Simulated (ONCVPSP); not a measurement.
**cobalt (Co): ONCV pseudisation with PBE, scalar-relativistic reference atom.**

The input file (ONCVPSP 4.0.1):

```
# ATOM AND REFERENCE CONFIGURATION
# atsym  z   nc   nv     iexc    psfile
  Co 27.00    5    2        4      upf
#
#   n    l    f
    1    0    2.00
    2    0    2.00
    2    1    6.00
    3    0    2.00
    3    1    6.00
    3    2    7.50
    4    0    1.50
#
# PSEUDOPOTENTIAL AND OPTIMIZATION
# lmax
    3
#
#   l,   rc,      ep,       ncon, nbas, qcut
    0    2.20    0.00    4    8    3.10
    1    2.15    0.21    4    7    3.20
    2    1.35    0.00    4    9   13.80
    3    2.15    0.02    4    8    5.20
#
# LOCAL POTENTIAL
# lloc, lpopt,  rc(5),   dvloc0
    4    5    0.85    2.00
#
# VANDERBILT-KLEINMAN-BYLANDER PROJECTORs
# l, nproj, debl
    0    2    2.50
    1    2    3.50
    2    2    0.90
    3    2    1.40
#
# MODEL CORE CHARGE
# icmod, fcfact, rcfact
    0    0.00    0.00
#
# LOG DERIVATIVE ANALYSIS
# epsh1, epsh2, depsh
   -2.00    5.00    0.02
#
# OUTPUT GRID
# rlmax, drl
    6.00    0.01
#
# TEST CONFIGURATIONS
# ncnf
    4
# nvcnf
#   n    l    f
    2
    3    2    7.00
    4    0    2.00
#
    2
    3    2    7.00
    4    0    1.00
#
    2
    3    2    7.00
    4    0    0.00
#
    3
    3    2    6.00
    4    0    2.00
    4    1    1.00
#
```

Command:

```bash
oncvpsp.x < Co.dat > Co.out
```

Resulting log (shortened: citation, most of the input echo, consistency checks and plot data are left out):

```
[... start of the log left out ...]
         0.00001     0.00027       80.93

Calculating optimized projector #   2

 for l=   2

    Fraction of norm inside rc  0.098380
    Optimizing pswf for qcut=  13.79 a_B^-1,  ecut=  95.02 Ha
    Residual kinetic energy error=  1.23D-08 Ha

    Energy error per electron        Cutoff
         Ha          eV             Ha
         0.01000     0.27211       46.44
         0.00100     0.02721       59.36
         0.00010     0.00272       69.83
         0.00001     0.00027       78.44

   Wellstate for l =  3  n =  4
     eigenvalue =   0.0200
     asymptotic potential =   0.5200
     half-point radius =111.5429

   Wellstate for l =  3  n =  5
     eigenvalue =   1.4200
     asymptotic potential =   1.9200
     half-point radius =  5.0594

Calculating optimized projector #   1

 for l=   3

    Fraction of norm inside rc  0.000000
    Optimizing pswf for qcut=   5.21 a_B^-1,  ecut=  13.55 Ha
    Residual kinetic energy error=  1.38D-02 Ha
 ERROR pspot:  first pseudo wave function has node,          program will stop
 ERROR pspot: try changing psp parameters for this l
```

The run stopped because the optimised pseudo-wave of the first projector has a node, so the radial equation cannot be inverted for a potential.

The run took about 1.4 s on one core of a shared server CPU.
